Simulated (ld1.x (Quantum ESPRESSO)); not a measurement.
# Logarithmic derivatives: protactinium, RRKJ

ld1.x (Quantum ESPRESSO) 7.5 input, shortened:

```
&input
   title='Pa', zed=91., rel=1, dft='PBE', iswitch=3,
   config='[Rn] 5f2 6d1 7s2 7p0'
 /
 &inputp
   pseudotype=2, tm=.false., lloc=0,
   nlcc=.true., new_core_ps=.true.
 /
4
7P  2  1   0.00   0.00  4.00  4.00  0.0
6D  3  2   1.00   0.00  3.95  3.95  0.0
5F  4  3   2.00   0.00  2.38  2.38  0.0
7S  1  0   2.00   0.00  2.80  2.80  0.0
 &test
   configts(1)='5f2 6d1 7s2 7p0'
 /
```

The phase is arctan(r·u′/u) with u = r·R(r), unwrapped; energies in Ry, scanned from -2 to 5 Ry. A pole is an energy at which the radial function vanishes at the test radius. The pseudo phase is shifted by a multiple of π to meet the all-electron one at the reference energy, and phase errors are pseudo minus all-electron; the curves can meet again beyond the range given. Levels narrower than the energy grid can be missing from the lists of poles.

| channel | radius (bohr) | reference energy (Ry) | poles, all-electron | poles, pseudo | unbroken range about the reference energy with phases within 0.05 rad | phase error 1 Ry above the reference energy (rad) |
| --- | --- | --- | --- | --- | --- | --- |
| s | 4.35 | -0.31 | 0.30, 3.60 | 0.24, 1.21, 4.31 | below 0.4 | -0.236 |
| p | 4.35 | -0.09 | -1.63, 1.12, 4.75 | 0.93, 3.58 | -1.5 to 1.0 | -0.045 |
| d | 4.35 | -0.17 | 0.06, 2.51 | 0.06, 2.83 | below 0.8 | +0.074 |
| f | 4.35 | -0.17 | -0.15, 1.74, 4.69 | -0.15, 2.31 | below 0.3 | +0.656 |

Phases in the p channel:

```
E (Ry)  all-electron   pseudo
 -2.00         1.381   -1.748
 -1.76         1.331   -1.761
 -1.52        -1.737   -1.778
 -1.28        -1.783   -1.801
 -1.04        -1.819   -1.831
 -0.80        -1.868   -1.877
 -0.56        -1.946   -1.954
 -0.32        -2.107   -2.111
 -0.08        -2.574   -2.574
  0.16        -3.785   -3.812
  0.40        -4.370   -4.404
  0.64        -4.560   -4.596
  0.88        -4.653   -4.696
  1.12        -4.712   -4.770
  1.36        -4.759   -4.844
  1.60        -4.804   -4.950
  1.84        -4.854   -5.185
  2.08        -4.925   -6.184
  2.32        -5.053   -7.346
  2.56        -5.399   -7.610
  2.80        -6.623   -7.712
  3.04        -7.398   -7.770
  3.28        -7.608   -7.811
  3.52        -7.699   -7.846
  3.76        -7.751   -7.882
  4.00        -7.786   -7.931
  4.24        -7.812   -8.039
  4.48        -7.833   -9.031
  4.72        -7.851  -10.759
  4.96        -7.869  -10.893
```

Run time: the calculation behind this took 3.3 s (wall time) on one thread (processor not recorded).
